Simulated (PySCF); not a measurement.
Zero-point energy (kcal/mol) of eight silicon and germanium compounds: PBE-D3(BJ) beside PBE0-D3(BJ), computed with PySCF for isolated molecules in the bases named; differences from unrounded values. The eight are the first of their class met in an unordered collection, after screening for sound electronic states; none was chosen by its value. Each level has its own optimised geometry.

```tsv
molecule	basis	PBE0-D3(BJ)	PBE-D3(BJ)	difference
Si(H)(SH)3 (H4S3Si), SMILES S[SiH](S)S	def2-SVP	24.10	23.20	-0.90
C2H5ClFNSi, SMILES C/N=C/[Si@H](F)Cl	def2-SVP	45.54	43.83	-1.71
C4H10OSi, SMILES C(O)[C@@H]1[SiH2]CC1	def2-SVP	83.42	80.52	-2.90
C₂H₈FNSi, SMILES F[SiH2][C@H](N)C	def2-SVP	64.69	62.48	-2.21
C3H6FNSi, SMILES NC(F)=C=C[SiH3]	def2-SVP	51.18	49.25	-1.93
fluoro(silylmethyl)silane (CH₇FSi₂), SMILES F[SiH2]C[SiH3]	def2-SVP	45.29	43.87	-1.42
CH11NSi4, SMILES C1[SiH2][SiH]([SiH2]N)[SiH2]1	def2-SVP	71.32	68.98	-2.34
C2H7Cl2NSi, SMILES C[C@H](N)[SiH](Cl)Cl	def2-SVP	60.06	58.00	-2.06
```

PBE-D3(BJ) lies below PBE0-D3(BJ) in 8 and above it in 0 of the eight; the mean signed difference is -1.93 and the largest -2.90 kcal/mol.
